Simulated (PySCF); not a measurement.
Molecule: `C[Se]/C=C/F`, C₃H₅FSe.

Cartesian coordinates in Å; atom numbers follow the order of the lines, from 1:
```xyz
10

C    -1.9730    0.3997   -0.4062
Se   -0.5229    1.2353    0.5875
C     0.6003   -0.2803    0.7354
C     1.8306   -0.2625    0.2246
F     2.6885   -1.2595    0.4039
H    -2.7560    1.1614   -0.5244
H    -1.6243    0.0733   -1.3944
H    -2.3816   -0.4515    0.1549
H     0.2601   -1.1463    1.3126
H     2.2452    0.5603   -0.3671
```

Geometry PBE0-D3(BJ)/def2-SVP throughout; GIAO in PySCF 2.14, gas phase, one conformer, non-relativistic; equivalent atoms averaged; basis pcSseg-2.

Question: How do the shifts δ (against TMS, Me2Se, CFCl3 at the same level) depend on the functional? (ppm; last column core-seconds on shared hosts with different chips, so compare them loosely; the GGAs took longer than the global hybrids here, which isn't the general rule, and the cause wasn't traced)

Answer: 
```
functional                    kind     C4     C3    C1   Se2      F5   H10    H9  H6/H7/H8  core-s
        HF            Hartree–Fock  165.2  114.4  15.6  55.5   -82.7  6.98  6.08      1.80      36
       LDA                     LDA  171.4  123.6  19.0  84.2  -109.1  7.33  6.34      1.91      39
       PBE                     GGA  166.0  117.7  19.5  70.2  -103.9  7.25  6.20      1.90      53
      BLYP                     GGA  166.2  119.5  20.7  65.6  -106.9  7.28  6.22      1.95      45
      BP86                     GGA  165.5  117.6  19.8  73.9  -105.1  7.23  6.17      1.90      42
      OPBE                     GGA  160.5  112.0  19.3  67.5   -95.0  7.15  6.09      1.86      45
       KT2                     GGA  158.1  109.4  19.0  65.5  -115.8  7.20  6.11      1.92      42
       KT3                     GGA  156.2  108.6  19.7  58.1  -107.8  7.14  6.07      1.92      42
     B97-D                     GGA  161.1  115.0  21.0  68.2  -103.1  7.20  6.15      1.95      44
     B3LYP           global hybrid  167.8  120.1  19.4  67.1  -100.4  7.18  6.20      1.90      31
      PBE0           global hybrid  167.7  118.2  18.1  69.7   -95.7  7.13  6.18      1.85      32
  mPW1PW91           global hybrid  167.7  118.5  18.3  70.2   -95.0  7.11  6.16      1.85      31
      WP04           global hybrid  166.3  122.1  21.0  71.2   -98.1  6.87  5.99      1.83      39
     B97-2           global hybrid  164.3  116.0  19.0  68.3   -95.5  7.10  6.13      1.87      35
 BHandHLYP           global hybrid  168.3  119.5  17.8  64.5   -93.6  7.08  6.18      1.85      33
 CAM-B3LYP  range-separated hybrid  171.5  120.9  17.3  65.9   -96.2  7.18  6.19      1.83      42
   wB97X-D  range-separated hybrid  169.4  118.2  17.0  68.6   -92.5  7.10  6.10      1.78      46
   LC-wPBE  range-separated hybrid  175.1  119.8  14.7  67.2   -83.6  7.12  6.07      1.69      62
```

Question: Which nucleus moves most, in ppm?

Answer: F5 (vinylic fluorine): from -115.8 ppm with KT2 to -82.7 ppm with HF. The smallest spread is 0.26 ppm, at H6/H7/H8. Proton shifts span only some 12 ppm, so a few tenths of a ppm matter as much there as several ppm in carbon.

Relativistic effects, spin–orbit coupling among them, are left out; they matter for Se and for the light atoms bonded to it.
